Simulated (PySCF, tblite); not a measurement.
Parent: `[CH3:1][p:2]1[cH:3][cH:4][c:5]2[cH:6][cH:7][cH:8][cH:9][c:10]12`, C9H9P.

Structures optimised with GFN2-xTB, isolated species. One conformer each, not checked by frequencies here.

| coordinate of the parent | value |
| --- | --- |
| C1–P2 | 1.860 Å |
| P2–C3 | 1.815 Å |
| C3–C4 | 1.341 Å |
| C4–C5 | 1.446 Å |
| C5–C6 | 1.388 Å |
| C6–C7 | 1.384 Å |
| C7–C8 | 1.388 Å |
| C8–C9 | 1.386 Å |
| C9–C10 | 1.382 Å |
| P2–C10 | 1.821 Å |
| C5–C10 | 1.406 Å |
| C1–P2–C3 | 99.7° |
| C1–P2–C10 | 99.3° |
| C3–P2–C10 | 88.6° |
| P2–C3–C4 | 112.9° |
| C3–C4–C5 | 114.4° |
| C4–C5–C6 | 127.6° |
| C4–C5–C10 | 112.6° |
| C6–C5–C10 | 119.8° |
| C5–C6–C7 | 119.3° |
| C6–C7–C8 | 120.7° |
| C7–C8–C9 | 120.5° |
| C8–C9–C10 | 119.2° |
| P2–C10–C9 | 128.3° |
| P2–C10–C5 | 111.1° |
| C5–C10–C9 | 120.5° |

Question: In one relative the bonds that all share with the parent change as follows (parent's numbers): C1–P2 -0.054, P2–C3 -0.026, C3–C4 +0.004, C4–C5 +0.009, C5–C6 -0.003, C6–C7 +0.006, C7–C8 -0.002, C8–C9 +0.005, C9–C10 0.000, P2–C10 -0.026, C5–C10 +0.008 Å. Which is it?
A. `[CH3:1][P@:2]1(=[S:3])[CH:4]=[CH:5][c:6]2[cH:7][cH:8][cH:9][cH:10][c:11]21`
B. `[CH2:1]=[P@@:2]1([CH3:3])[CH:4]=[CH:5][c:6]2[cH:7][cH:8][cH:9][cH:10][c:11]21`
C. `[CH3:1][P@H+:2]1[CH:3]=[CH:4][c:5]2[cH:6][cH:7][cH:8][cH:9][c:10]21` (charge +1)
D. `[CH3:1][P@@:2]1(=[O:3])[CH:4]=[CH:5][c:6]2[cH:7][cH:8][cH:9][cH:10][c:11]21`

Answer: C. The changes in all of them (Å):

```json
{"SMILES": "C[P@H+]1C=Cc2ccccc21", "C1–P2": "-0.054", "P2–C3": "-0.026", "C3–C4": "+0.004", "C4–C5": "+0.009", "C5–C6": "-0.003", "C6–C7": "+0.006", "C7–C8": "-0.002", "C8–C9": "+0.005", "C9–C10": "0.000", "P2–C10": "-0.026", "C5–C10": "+0.008"}
{"SMILES": "C[P@@]1(=O)C=Cc2ccccc21", "C1–P2": "-0.026", "P2–C3": "+0.005", "C3–C4": "-0.006", "C4–C5": "+0.011", "C5–C6": "-0.002", "C6–C7": "+0.003", "C7–C8": "-0.002", "C8–C9": "+0.004", "C9–C10": "-0.005", "P2–C10": "-0.001", "C5–C10": "-0.005"}
{"SMILES": "C=[P@@]1(C)C=Cc2ccccc21", "C1–P2": "-0.035", "P2–C3": "+0.026", "C3–C4": "0.000", "C4–C5": "+0.005", "C5–C6": "0.000", "C6–C7": "+0.002", "C7–C8": "-0.001", "C8–C9": "+0.002", "C9–C10": "-0.002", "P2–C10": "-0.019", "C5–C10": "-0.002"}
{"SMILES": "C[P@]1(=S)C=Cc2ccccc21", "C1–P2": "-0.021", "P2–C3": "+0.002", "C3–C4": "-0.003", "C4–C5": "+0.008", "C5–C6": "-0.002", "C6–C7": "+0.003", "C7–C8": "-0.002", "C8–C9": "+0.003", "C9–C10": "-0.003", "P2–C10": "-0.001", "C5–C10": "-0.002"}
```

Atoms are paired thus: C[P@H+]1C=Cc2ccccc21: C1 = C1, P2 = P2, C3 = C3, C4 = C4, C5 = C5, C6 = C6, C7 = C7, C8 = C8, C9 = C9, C10 = C10; C[P@@]1(=O)C=Cc2ccccc21: C1 = C1, P2 = P2, C3 = C4, C4 = C5, C5 = C6, C6 = C7, C7 = C8, C8 = C9, C9 = C10, C10 = C11; C=[P@@]1(C)C=Cc2ccccc21: C1 = C3, P2 = P2, C3 = C4, C4 = C5, C5 = C6, C6 = C7, C7 = C8, C8 = C9, C9 = C10, C10 = C11; C[P@]1(=S)C=Cc2ccccc21: C1 = C1, P2 = P2, C3 = C4, C4 = C5, C5 = C6, C6 = C7, C7 = C8, C8 = C9, C9 = C10, C10 = C11.

The numbers are calculated, not measured.
